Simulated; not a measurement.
The ytterbium ion Yb3+, 67 electrons, occupied as [Xe] 4f13. Method: scalar-relativistic Kohn-Sham, PBE, spin-polarised, spherical densities, finite nucleus; open shells are filled with parallel spins first (spin-orbit coupling, left out, can overturn this in heavy ions); Fermi nuclear charge, rms radius 5.3108 fm; computed with a radial shooting solver on a logarithmic mesh with Libxc functionals.

Normalised radial functions P(r) = r R(r), r in bohr:

| r | 4d down | 4f up | 4f down |
|---|---|---|---|
| 0.001641 | 0.0001 | 0.0000 | 0.0000 |
| 0.002172 | 0.0001 | 0.0000 | 0.0000 |
| 0.002851 | 0.0002 | 0.0000 | 0.0000 |
| 0.003772 | 0.0005 | 0.0000 | 0.0000 |
| 0.004991 | 0.0011 | 0.0000 | 0.0000 |
| 0.006604 | 0.0023 | 0.0000 | 0.0000 |
| 0.008668 | 0.0048 | 0.0000 | 0.0000 |
| 0.01147 | 0.0101 | 0.0001 | 0.0001 |
| 0.01517 | 0.0208 | 0.0003 | 0.0003 |
| 0.01992 | 0.0412 | 0.0007 | 0.0007 |
| 0.02635 | 0.0806 | 0.0019 | 0.0019 |
| 0.03487 | 0.1511 | 0.0049 | 0.0049 |
| 0.04577 | 0.2634 | 0.0122 | 0.0121 |
| 0.06056 | 0.4327 | 0.0295 | 0.0294 |
| 0.08013 | 0.6403 | 0.0673 | 0.0671 |
| 0.106 | 0.8187 | 0.1429 | 0.1425 |
| 0.1392 | 0.8385 | 0.2731 | 0.2723 |
| 0.1841 | 0.5517 | 0.4796 | 0.4781 |
| 0.2436 | -0.0891 | 0.7449 | 0.7425 |
| 0.3198 | -0.8581 | 0.9997 | 0.9963 |
| 0.4231 | -1.4099 | 1.1643 | 1.1606 |
| 0.5598 | -1.4311 | 1.1562 | 1.1530 |
| 0.7348 | -1.0330 | 0.9947 | 0.9931 |
| 0.9722 | -0.5303 | 0.7460 | 0.7469 |
| 1.286 | -0.1895 | 0.4925 | 0.4959 |
| 1.702 | -0.0440 | 0.2828 | 0.2872 |
| 2.234 | -0.0064 | 0.1400 | 0.1439 |
| 2.956 | -0.0004 | 0.0545 | 0.0570 |
| 3.911 | 0.0000 | 0.0152 | 0.0163 |

4d down: eigenvalue -211.35 eV, 1 radial node at r = 0.236 bohr, <r> = 0.559 bohr, 90 % of the charge inside 0.840 bohr. 4f up: eigenvalue -36.396 eV, 0 radial nodes, <r> = 0.730 bohr, 90 % of the charge inside 1.25 bohr. 4f down: eigenvalue -35.573 eV, 0 radial nodes, <r> = 0.734 bohr, 90 % of the charge inside 1.26 bohr.

Run time: the run behind this took 0.34 s (wall time) on one thread (processor not recorded).
